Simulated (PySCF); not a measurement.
**How methods differ on the ionisation energy of Db⁸²⁺**

Db⁸²⁺ [Ar] 3d5 [3d3/2^4 3d5/2^1, M_J = 5/2] → Db⁸³⁺ [Ar] 3d4 [3d3/2^4, M_J = 0], as a difference of total energies. Computed with PySCF 2.14 in an uncontracted even-tempered set (14 s from 35 bohr⁻², ratio 2.8; 13 p from 45 bohr⁻², ratio 2.8; 8 d from 45 bohr⁻², ratio 2.8; 3 f from 150 bohr⁻², ratio 3), with the two-component X2C-1e Hamiltonian. Correlated levels: [Ne] frozen; the 58 highest virtual spinors dropped. "Screened" scales the spin-orbit matrix elements by Boettger's factors to mimic the two-electron term; Breit and QED terms are absent.

```
                    method  ionisation energy (eV)
           GHF (spin-free)                 11641.4
          GMP2 (spin-free)                 11641.4
 GHF (screened spin-orbit)                 11448.0
GMP2 (screened spin-orbit)                 11447.9
```

Breit and QED terms and the two-electron picture change are absent.

The spin-free rows relax to the high-spin LS determinant and lack the spin-orbit shift.

The labels give the starting determinants; with spin-orbit coupling the two ends relaxed to ⟨J²⟩ = 8.75, ⟨L²⟩ = 7.61, ⟨S²⟩ = 2.75 and ⟨J²⟩ = 0.00, ⟨L²⟩ = 2.71, ⟨S²⟩ = 2.71.

For comparison: 11440 ± 170 eV (theoretical estimate listed by NIST; NIST Atomic Spectra Database, ionization energies).
